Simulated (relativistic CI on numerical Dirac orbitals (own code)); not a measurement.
## What each ingredient does to the levels of At82+

Base calculation: Dirac-Coulomb-Breit CI, KLI orbitals optimised for each configuration, QED by a radiative potential, unscaled Slater integrals.

CI space (outside the closed core 1s2): 2s, 2p, 3s, 3p, 3d, 4s, 4p, 4d, 4f, 5s, 5p, 5d, 5f, 5g. Levels of other configurations are missing.

The lowest level and the first level of each name with at least 55 % of one term (blank where a level has no safe partner in the second run):

| Level | Base (eV) | Shift (eV) |
| --- | --- | --- |
| 2s ²S1/2 | 0.0 | 0.0 |
| 2p ²P°1/2 | 248.0 | -0.3 |
| 2p ²P°3/2 | 3105.7 | -0.3 |
| 3s ²S1/2 | 15456.5 | +0.7 |
| 3p ²P°1/2 | 15522.0 | +0.8 |
| 3p ²P°3/2 | 16375.6 | +0.8 |
| 3d ²D3/2 | 16387.4 | +0.9 |
| 3d ²D5/2 | 16614.5 | +0.9 |
| 4s ²S1/2 | 20714.5 | +1.3 |
| 4p ²P°1/2 | 20740.6 | +1.3 |
| 4p ²P°3/2 | 21097.4 | +1.3 |
| 4d ²D3/2 | 21102.5 | +1.3 |
| 4d ²D5/2 | 21199.1 | +1.3 |
| 4f ²F°5/2 | 21199.1 | +2.6 |

At this charge energies of transitions that change n are usually good to better than 1 %, and those within a shell (Δn = 0) to a few per cent.

(1) One thing was changed in a second run, which moved the levels as shown. Which?
A. P86 correlation estimate
B. QED terms removed
C. configuration mixing switched off
D. Breit term removed

Results:

(1) A. P86 correlation estimate. A correlation estimate moves all levels of a configuration together before mixing; mixed levels move by a weighted share.

Timing: of two timed runs behind this, the shorter took 0.72 s of wall time and the longer 0.77 s, on one thread (processor not recorded).
